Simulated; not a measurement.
Problem. Species: Np+. Configuration: [Rn] 5f4 7s1 7p1 (not the ground configuration). Method: Dirac Kohn-Sham, PBE, spin-unpolarised, spherical densities, finite nucleus; open shells fill j = l - 1/2 first; Fermi nuclear charge, rms radius 5.7436 fm; computed with a radial shooting solver on a logarithmic mesh with Libxc functionals.

Spin-orbit splittings of the eigenvalues, e(l+1/2) - e(l-1/2), with zeta = 2 splitting/(2l+1) and mean radii in bohr:

| shell | occ. | splitting (eV) | zeta (eV) | <r> j=l-1/2 | <r> j=l+1/2 |
|---|---|---|---|---|---|
| 2p | 6 | 4039 | 2692 | 0.04494 | 0.05531 |
| 3p | 6 | 933.1 | 622.1 | 0.1359 | 0.1546 |
| 3d | 10 | 188.3 | 75.30 | 0.1332 | 0.1387 |
| 4p | 6 | 244.6 | 163.1 | 0.3126 | 0.3493 |
| 4d | 10 | 44.86 | 17.94 | 0.3456 | 0.3566 |
| 4f | 14 | 11.80 | 3.371 | 0.3448 | 0.3502 |
| 5p | 6 | 58.60 | 39.07 | 0.6792 | 0.7583 |
| 5d | 10 | 8.717 | 3.487 | 0.8471 | 0.8751 |
| 5f | 4 | ? | ? | 1.368 | 1.409 |
| 6p | 6 | 9.684 | 6.456 | 1.603 | 1.835 |
| 7p | 1 | 1.092 | 0.7278 | 4.367 | 4.909 |

Estimate the 5f splitting.

Solution. 0.9743 eV (zeta = 0.2784 eV).

The calculation behind this needed 0.24 s of wall time on one thread (processor not recorded).
